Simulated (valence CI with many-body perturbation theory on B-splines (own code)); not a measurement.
## Th76+: electric-dipole lines

Method: valence CI with perturbative core correlation (CI+MBPT): four valence electrons over a frozen Dirac-Fock core [Ne], a basis of 11 s, 11 p, 10 d, 8 f, 5 g, 2 h functions for each j, with the one-electron correlation potential Σ1 (screened to all orders), the two-electron term Σ2, the three-electron term Σ3, Breit, model QED; selected single and double excitations, second order for the rest, scaled by the run's own slope (own B-spline code, finite nucleus).

No measured spectrum was set against this ion. As an estimate, large intervals hold to a few tenths of a per cent, small ones and those within an open d or f shell to about a per cent. Among the levels kept, up to 600 cm⁻¹ of a level comes from second order outside the variational space, and about a tenth of that is noise between levels of different J, which matters for small intervals.

Lines 51 to 100 of 552 in falling wavelength, among levels below 3729.0 eV, chosen from the strongest by gf and those to the six lowest levels. Wavelengths and rates use the calculated energies. Electric multipoles are in the length gauge, E1 and E2 with the static RPA response of the core. Weak lines are less certain than strong ones. Lines between different terms over intervals too small for the method are left out, as are lines whose strength nearly cancels. The highest levels of a list are the least certain.

Levels are named by their leading jj configuration (3d3/2^4 stands for four electrons in 3d with j = 3/2), which in mixed levels can hold well under half, so a name can repeat and another be missing. Letters in brackets count levels of one name in rising energy.

```
λ vac (nm)                           Upper                           Lower   A (s⁻¹)  S (a.u.) with core polarisation  S without
     4.649          (3s 3p1/2^2 3d3/2) J=2          (3s 3p1/2^2 3p3/2) J=1  1.63e+10                         4.04e-03   4.09e-03
     4.648          (3s 3p1/2^2 3p3/2) J=1          (3s^2 3p1/2 3p3/2) J=1  2.73e+10                         4.05e-03   4.10e-03
     4.640       (3p1/2^2 3d3/2 3d5/2) J=4  (3s 3p1/2 3d3/2 3d5/2) J=4 [b]  4.80e+10                         2.13e-02   2.16e-02
     4.628  (3s 3p1/2 3p3/2 3d5/2) J=4 [c]          (3s^2 3p3/2 3d5/2) J=4  3.19e+10                         1.41e-02   1.42e-02
     4.611  (3s 3p1/2 3p3/2 3d3/2) J=2 [d]          (3s^2 3p3/2 3d3/2) J=3  5.39e+10                         1.30e-02   1.32e-02
     4.603           (3p1/2^2 3d5/2^2) J=4          (3s 3p1/2 3d5/2^2) J=5  1.16e+11                         5.02e-02   5.08e-02
     4.596      (3s 3p1/2 3d3/2^2) J=2 [a]  (3s 3p1/2 3p3/2 3d3/2) J=3 [a]  5.22e+10                         1.25e-02   1.27e-02
     4.580   (3p1/2 3p3/2^2 3d3/2) J=2 [b]      (3s 3p3/2^2 3d3/2) J=3 [a]  6.94e+10                         1.65e-02   1.67e-02
     4.578          (3s^2 3p1/2 3d3/2) J=2          (3s^2 3p1/2 3p3/2) J=2  1.84e+10                         4.37e-03   4.42e-03
     4.577       (3p1/2^2 3d3/2 3d5/2) J=4      (3s 3p1/2 3d3/2 3d5/2) J=5  1.17e+11                         5.00e-02   5.07e-02
     4.576      (3s 3p1/2 3d3/2 3d5/2) J=5  (3s 3p1/2 3p3/2 3d5/2) J=4 [c]  2.01e+10                         1.05e-02   1.06e-02
     4.559  (3s 3p1/2 3d3/2 3d5/2) J=2 [b]  (3s 3p1/2 3p3/2 3d5/2) J=3 [b]  7.35e+10                         1.72e-02   1.74e-02
     4.558   (3p1/2 3p3/2^2 3d3/2) J=3 [b]          (3s 3p3/2^2 3d3/2) J=4  9.70e+10                         3.18e-02   3.22e-02
     4.555       (3p1/2^2 3d3/2 3d5/2) J=3  (3s 3p1/2 3d3/2 3d5/2) J=2 [b]  4.12e+10                         1.34e-02   1.36e-02
     4.546       (3p1/2^2 3p3/2 3d5/2) J=4      (3s 3p1/2 3p3/2 3d5/2) J=5  8.89e+10                         3.71e-02   3.76e-02
     4.544           (3p1/2^2 3d3/2^2) J=2      (3s 3p1/2 3d3/2^2) J=2 [b]  7.62e+10                         1.76e-02   1.79e-02
     4.527           (3p1/2^2 3d3/2^2) J=2       (3p1/2^2 3p3/2 3d3/2) J=3  9.67e+10                         2.21e-02   2.24e-02
     4.521           (3p1/2^2 3p3/2^2) J=2          (3s 3p1/2 3p3/2^2) J=3  1.17e+11                         2.66e-02   2.69e-02
     4.509       (3p1/2^2 3p3/2 3d3/2) J=3      (3s 3p1/2 3p3/2 3d3/2) J=4  1.17e+11                         3.71e-02   3.76e-02
     4.505       (3p1/2^2 3d3/2 3d5/2) J=2       (3p1/2^2 3p3/2 3d5/2) J=3  7.95e+10                         1.79e-02   1.82e-02
     4.494       (3p1/2^2 3d3/2 3d5/2) J=3  (3s 3p1/2 3d3/2 3d5/2) J=4 [a]  1.09e+11                         3.41e-02   3.46e-02
     4.454       (3p1/2^2 3p3/2 3d5/2) J=3  (3s 3p1/2 3p3/2 3d5/2) J=4 [b]  5.82e+10                         1.78e-02   1.80e-02
     4.395          (3s^2 3p1/2 3d3/2) J=2          (3s^2 3p1/2 3p3/2) J=1  2.27e+08                         4.75e-05   4.78e-05
     4.370       (3p1/2^2 3p3/2 3d3/2) J=1           (3p1/2^2 3p3/2^2) J=2  1.21e+11                         1.49e-02   1.51e-02
     4.304          (3s 3p1/2^2 3d3/2) J=1          (3s 3p1/2^2 3p3/2) J=2  1.03e+10                         1.21e-03   1.23e-03
     4.257  (3s 3p1/2 3d3/2 3d5/2) J=4 [a]      (3s 3p1/2 3p3/2 3d5/2) J=5  3.03e+10                         1.04e-02   1.05e-02
     4.255  (3s 3p1/2 3d3/2 3d5/2) J=4 [b]  (3s 3p1/2 3p3/2 3d5/2) J=4 [b]  3.32e+10                         1.14e-02   1.15e-02
     4.161          (3s 3p1/2^2 3d3/2) J=2          (3s 3p1/2^2 3p3/2) J=2  1.62e+10                         2.87e-03   2.90e-03
     4.104       (3p1/2^2 3p3/2 3d5/2) J=4  (3s 3p1/2 3p3/2 3d5/2) J=4 [a]  5.38e+10                         1.65e-02   1.67e-02
     3.947       (3p1/2^2 3d3/2 3d5/2) J=4       (3p1/2^2 3p3/2 3d5/2) J=4  3.82e+10                         1.04e-02   1.06e-02
     3.924      (3s 3p1/2 3d3/2 3d5/2) J=5      (3s 3p1/2 3p3/2 3d5/2) J=5  2.65e+10                         8.68e-03   8.78e-03
     3.717          (3s^2 3p1/2 3d3/2) J=1          (3s^2 3p1/2 3p3/2) J=2  1.45e+10                         1.10e-03   1.12e-03
     3.595          (3s^2 3p1/2 3d3/2) J=1          (3s^2 3p1/2 3p3/2) J=1  2.73e+09                         1.88e-04   1.89e-04
     2.879      (3s 3p1/2 3d5/2^2) J=4 [b]          (3s^2 3d3/2 3d5/2) J=3  9.20e+10                         9.75e-03   9.84e-03
     2.814  (3s 3p1/2 3d3/2 3d5/2) J=3 [d]              (3s^2 3d3/2^2) J=2  1.30e+11                         1.00e-02   1.01e-02
     2.687      (3s 3p1/2 3d5/2^2) J=4 [a]  (3s 3p1/2 3p3/2 3d5/2) J=3 [c]  6.80e+10                         5.85e-03   5.91e-03
     2.682          (3s 3p1/2^2 3d5/2) J=3          (3s^2 3p1/2 3d3/2) J=2  5.17e+09                         3.45e-04   3.48e-04
     2.638      (3s 3p1/2 3d5/2^2) J=3 [b]  (3s 3p1/2 3p3/2 3d5/2) J=2 [d]  4.98e+11                         3.16e-02   3.19e-02
     2.620  (3s 3p1/2 3d3/2 3d5/2) J=3 [b]  (3s 3p1/2 3p3/2 3d3/2) J=3 [c]  1.42e+11                         8.84e-03   8.93e-03
     2.606      (3s 3p1/2 3d5/2^2) J=2 [b]  (3s 3p1/2 3p3/2 3d5/2) J=2 [d]  1.48e+11                         6.48e-03   6.55e-03
     2.603      (3s 3p1/2 3d5/2^2) J=3 [a]  (3s 3p1/2 3p3/2 3d5/2) J=2 [c]  1.73e+11                         1.05e-02   1.06e-02
     2.597      (3s 3p1/2 3d5/2^2) J=1 [a]  (3s 3p1/2 3p3/2 3d5/2) J=2 [d]  2.16e+11                         5.61e-03   5.66e-03
     2.592  (3s 3p1/2 3d3/2 3d5/2) J=4 [b]  (3s 3p1/2 3p3/2 3d3/2) J=3 [c]  3.45e+11                         2.67e-02   2.70e-02
     2.589          (3s 3p1/2 3d5/2^2) J=5  (3s 3p1/2 3p3/2 3d5/2) J=4 [c]  3.39e+11                         3.20e-02   3.23e-02
     2.588      (3s 3p1/2 3d5/2^2) J=4 [b]  (3s 3p1/2 3p3/2 3d5/2) J=3 [d]  6.51e+11                         5.01e-02   5.06e-02
     2.583      (3s 3p1/2 3d5/2^2) J=4 [a]  (3s 3p1/2 3p3/2 3d5/2) J=3 [b]  1.42e+11                         1.08e-02   1.10e-02
     2.577  (3s 3p1/2 3d3/2 3d5/2) J=2 [c]  (3s 3p1/2 3p3/2 3d3/2) J=1 [c]  1.64e+11                         6.94e-03   7.01e-03
     2.576  (3s 3p1/2 3p3/2 3d5/2) J=2 [b]      (3s 3p1/2 3p3/2^2) J=2 [b]  2.09e+11                         8.83e-03   8.92e-03
     2.569      (3s 3p1/2 3d5/2^2) J=3 [b]  (3s 3p1/2 3p3/2 3d5/2) J=3 [d]  2.37e+11                         1.39e-02   1.40e-02
     2.568      (3s 3p1/2 3d5/2^2) J=3 [b]  (3s 3p1/2 3p3/2 3d5/2) J=2 [c]  4.04e+11                         2.36e-02   2.39e-02
```

Cost: the run behind this took 3.5 min on one thread of Arm Neoverse N1. The host was shared with other jobs.
